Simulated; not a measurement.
Reactions of CH₉AlSiSn (`[CH3][SnH]([AlH2])[SiH3]`).

Calculated with an electronic-structure code (gas phase, PBE0-D4/def2-TZVP geometries, no zero-point term in ΔE). CCSD(T)/CBS adds triple-zeta CCSD(T) − MP2 to the extrapolated MP2 energy (def2 sets, frozen cores). This one scheme is used for every species. Double bonds are as drawn, so ΔE can hold a change between cis and trans. Functionals use def2-TZVPP. B3LYP here is the variant with VWN-RPA as its local correlation; programs differ in this. Elements past krypton have def2 core potentials. For Sn outer-core shells are correlated without core-valence functions, which leaves a few kJ/mol of doubt a bond. Each species was taken in one conformer, which may not be the lowest. Close contacts that the SMILES don't draw, and that count in the energies: H···Al 1.96 Å in `[AlH2][SiH2][CH2][SnH3]`.

```
                                                                                             reaction  ωB97M-V (kcal/mol)  HF/CBS(def2) (kcal/mol)  B3LYP-D4 (kcal/mol)
                                  `[CH3][SnH]([AlH2])[SiH3]` + CH₄ → `[CH3][SnH]([CH3])[AlH2]` + SiH₄                13.5                     11.9                 14.5
         `[CH3][SnH]([AlH2])[SiH3]` + `[CH3][AlH][Cl]` → `[SiH3][CH2][AlH][Cl]` + `[CH3][SnH2][AlH2]`                 4.9                      3.7                  6.3
                               `[CH3][SnH]([AlH2])[SiH3]` + HCl → `[CH3][SnH]([SiH3])[Cl]` + `[AlH3]`               -14.3                    -19.5                -14.2
             `[CH3][SnH]([AlH2])[SiH3]` + `OC[SiH](F)F` → `F[SiH](F)C[O][AlH2]` + `[CH3][SnH2][SiH3]`               -24.6                    -27.5                -24.6
             `[CH3][SnH]([AlH2])[SiH3]` + `[SiH3][SnH3]` → `[SiH3][SnH2][SiH3]` + `[CH3][SnH2][AlH2]`                 0.3                     -0.3                  0.4
                                               `[CH3][SnH]([AlH2])[SiH3]` → `[AlH2][SiH2][CH2][SnH3]`                11.6                     16.9                 13.6
                     `[CH3][SnH]([AlH2])[SiH3]` + `OCBCl` → `[CH3][SnH]([SiH3])[Cl]` + `OC[BH][AlH2]`                18.8                     13.4                 18.0
                        `[CH3][SnH]([AlH2])[SiH3]` + `BB` → `[BH2][SnH]([CH3])[SiH3]` + `[BH2][AlH2]`                20.5                     19.1                 21.5
`[CH3][SnH]([AlH2])[SiH3]` + `F/C(Cl)=C\[SiH3]` → `F/[C]([AlH2])=C\[SiH3]` + `[CH3][SnH]([SiH3])[Cl]`               -30.3                    -36.2                -30.2
      `[CH3][SnH]([AlH2])[SiH3]` + `N[SiH2]O[SiH3]` → `[AlH2][NH][SiH2]O[SiH3]` + `[CH3][SnH2][SiH3]`               -16.1                    -17.2                -15.4
```

**Question.** Give the CCSD(T)/CBS values in the same order. (An estimate is asked.)

**Answer.** The calculation gave: 13.4, 6.1, -12.8, -22.8, 0.2, 12.6, 18.8, 19.5, -30.0, -14.7 kcal/mol.

Largest T1 diagnostic: 0.013, for `[SiH3][SnH3]`.

Wall-clock times of runs on species here (2 to 13 atoms): PBE0-D4/def2-TZVPP single point (25 runs), 0.2 to 8.5 s each; B3LYP-D4/def2-TZVPP single point (25 runs), 0.25 to 12 s each; B97M-V/def2-TZVPP single point (18 runs), 0.7 to 16 s each; PBE0-D4/def2-TZVP relaxation (25 runs), 0.65 s to 2.5 min each; CCSD(T)/def2-TZVPP single point (25 runs), 0.25 s to 6.2 min each; PBE0-D4/def2-TZVP vibrational analysis (18 runs), 1.5 s to 5.2 min each. They ran on 2 to 4 threads of various Arm Neoverse and Intel Xeon processors (where recorded). Some hosts were shared with other jobs. The program was a development build.
